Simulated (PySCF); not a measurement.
Symmetry of computed structures. Method: PBE0-D3(BJ)/def2-SVP geometry optimisation, gas phase in PySCF 2.14.0. The symmetry is that of the one conformer found, every atom within 0.08 Å of its image; none is proved a minimum here.

**Question.** Point group, rotor type and polarity of `FC(F)(F)C=C1C=C1`?

**Answer.** Cs; near-prolate asymmetric top; symmetry number 1; 2 operations, which sort the 11 atoms into 10 sets; dipole 4.59 D, in the ab plane, which is the mirror; A, B, C = 4778, 1277, 1220 MHz.

**Question.** What symmetry has `[cH:1]1[cH:2][cH:3][c:4](-[c:5]2[cH:6][cH:7][cH:8][s:9]2)[cH:10][cH:11]1` with C3–C4–C5–C6 180°?

**Answer.** Cs; near-prolate asymmetric top; symmetry number 1; 2 operations, which sort the 19 atoms into 19 sets; dipole 0.48 D, in the ab plane, which is the mirror; A, B, C = 2798, 606.4, 498.4 MHz.

**Question.** Point group, rotor type and polarity of `[CH3:1][C:2](=[Se:3])[CH2:4][Cl:5]` with C1–C2–C4–Cl5 -49°?

**Answer.** C1; near-prolate asymmetric top; symmetry number 1; this conformer is chiral (no improper operation); dipole 1.59 D; A, B, C = 5957, 1051, 937.8 MHz.

**Question.** Au(SPMe3)H (`[H][Au]<-[S-][P+](C)(C)C`): symmetry, top, dipole?

**Answer.** Cs; near-prolate asymmetric top; symmetry number 1; 2 operations, which sort the 16 atoms into 11 sets; dipole 8.42 D, in the ab plane, which is the mirror; A, B, C = 2651, 593.3, 562.1 MHz.

Time and hardware: 4 timed runs behind this (PBE0-D3(BJ)/def2-SVP geometry optimisation; inputs of 10 to 19 atoms) took 24 s to 3.8 min of wall time each, on one thread of various AMD EPYC, Arm Neoverse and Intel Xeon processors (where recorded). Some hosts were shared with other jobs, which can slow a run.
